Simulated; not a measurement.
The numbers below are computed, except where a source is named.
Species: Bk4+. Configuration: [Rn] 5f7 (the NIST ground configuration).

Code: a radial shooting solver on a logarithmic mesh with Libxc functionals. Model: Dirac Kohn-Sham, PBE, spin-unpolarised, spherical densities, point nucleus; open shells fill j = l - 1/2 first.

Energy parts (eV):
| part | energy |
|---|---|
| total | -876921.80 |
| kinetic | 1112226.37 |
| electron-nucleus | -2294999.29 |
| Hartree | 320209.53 |
| exchange-correlation | -14358.40 |

Orbitals (lengths in bohr, moments of r in powers of bohr; <r^-3> diverges for s and p1/2; r(max) is where P^2 peaks):
| orbital | occ. | eigenvalue (eV) | <r> | r(max) | <r^-3> | <1/r> |
|---|---|---|---|---|---|---|
| 1s1/2 | 2 | -132055.2 | 0.01257 | 0.007332 | - | 136.2 |
| 2s1/2 | 2 | -25205.38 | 0.05193 | 0.04463 | - | 34.81 |
| 2p1/2 | 2 | -24334.71 | 0.04175 | 0.03137 | - | 34.64 |
| 2p3/2 | 4 | -19332.26 | 0.05271 | 0.04098 | 42900 | 24.24 |
| 3s1/2 | 2 | -6502.330 | 0.1356 | 0.1264 | - | 12.56 |
| 3p1/2 | 2 | -6108.824 | 0.1270 | 0.1167 | - | 12.44 |
| 3p3/2 | 4 | -4939.999 | 0.1467 | 0.1356 | 10890 | 9.677 |
| 3d3/2 | 4 | -4334.833 | 0.1261 | 0.1039 | 1949 | 9.581 |
| 3d5/2 | 6 | -4105.544 | 0.1317 | 0.1088 | 1451 | 9.058 |
| 4s1/2 | 2 | -1740.398 | 0.2933 | 0.2806 | - | 5.386 |
| 4p1/2 | 2 | -1560.797 | 0.2909 | 0.2762 | - | 5.265 |
| 4p3/2 | 4 | -1247.935 | 0.3288 | 0.3123 | 2961 | 4.319 |
| 4d3/2 | 4 | -967.7019 | 0.3234 | 0.2993 | 503.0 | 4.144 |
| 4d5/2 | 6 | -911.3643 | 0.3344 | 0.3094 | 363.8 | 3.960 |
| 4f5/2 | 6 | -542.3275 | 0.3189 | 0.2599 | 92.82 | 3.713 |
| 4f7/2 | 8 | -526.9982 | 0.3243 | 0.2642 | 86.23 | 3.644 |
| 5s1/2 | 2 | -429.8342 | 0.6011 | 0.5749 | - | 2.427 |
| 5p1/2 | 2 | -357.4507 | 0.6214 | 0.5886 | - | 2.312 |
| 5p3/2 | 4 | -278.6266 | 0.7011 | 0.6614 | 742.7 | 1.955 |
| 5d3/2 | 4 | -173.4228 | 0.7710 | 0.7044 | 107.3 | 1.738 |
| 5d5/2 | 6 | -161.6334 | 0.7982 | 0.7274 | 76.37 | 1.666 |
| 6s1/2 | 2 | -96.8101 | 1.299 | 1.201 | - | 1.037 |
| 6p1/2 | 2 | -74.6942 | 1.427 | 1.297 | - | 0.9311 |
| 6p3/2 | 4 | -60.7852 | 1.639 | 1.484 | 126.5 | 0.7881 |
| 5f5/2 | 6 | -47.8158 | 1.105 | 0.8755 | 10.64 | 1.189 |
| 5f7/2 | 1 | -46.1405 | 1.131 | 0.8921 | 9.663 | 1.160 |

The highest occupied level is 5f7/2 at -46.140 eV. The density falls to 0.001 e/bohr^3 at r = 3.27 bohr. Summed over all electrons, <r^2> = 45.72 bohr^2, which gives a Langevin (diamagnetic) susceptibility term of -36.2 x 10^-6 cm^3/mol.

Time and hardware: the calculation behind this took 0.4 s (wall time) on one thread (processor not recorded).
